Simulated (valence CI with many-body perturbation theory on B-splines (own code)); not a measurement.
**Md⁶¹⁺: key properties**

Method: valence CI with perturbative core correlation (CI+MBPT): four valence electrons over a frozen Dirac-Fock core [Kr], radial functions for each j: 9 s, 9 p, 10 d, 8 f, 5 g, 3 h, 1 i, with the one-electron correlation potential Σ1, the two-electron term Σ2, the three-electron term Σ3, Breit, model QED; selected CI, second order for the rest (own B-spline code, finite nucleus).

The last digits are not significant, and no measured levels were compared; by estimate large intervals hold to a few tenths of a per cent, small ones and those within an open d or f shell to about a per cent. The list stops below the first excitations out of the core. Only levels of the ground parity were solved; by the run's estimate the other parity begins above the list, which can be wrong where configurations are misplaced.

Levels are named by their leading jj configuration (3d3/2^4 stands for four electrons in 3d with j = 3/2), which in mixed levels can hold well under half, so a name can repeat and another be missing.

Rates and lifetimes use the calculated energies. Strong lines usually hold to 10 to 20 %, long lifetimes can be off by a factor of two.

Question: What is the ground level?

Answer: (4d3/2^4) J=0, composition 62 % 4d4 3P + 22 % 4d4 5D + 16 % 4d4 1S.

Question: What is the ionisation energy?

Answer: 4111 eV; NIST lists 4109 ± 12 eV (theoretical).

Question: How well does LS coupling describe the low levels?

Answer: Among the lowest 18 levels the leading LS term, summed over configurations, holds 49 % on average. For single configurations the figures are 49 % in LS and 99 % in jj coupling. Terms mix most in the J = 2 level at 793150 cm⁻¹, where the leading one holds 22 %.

Time and hardware: the run behind this needed 1.9 min of wall time on one thread of Intel Xeon Platinum 8488C (Sapphire Rapids). The host was shared with other jobs.
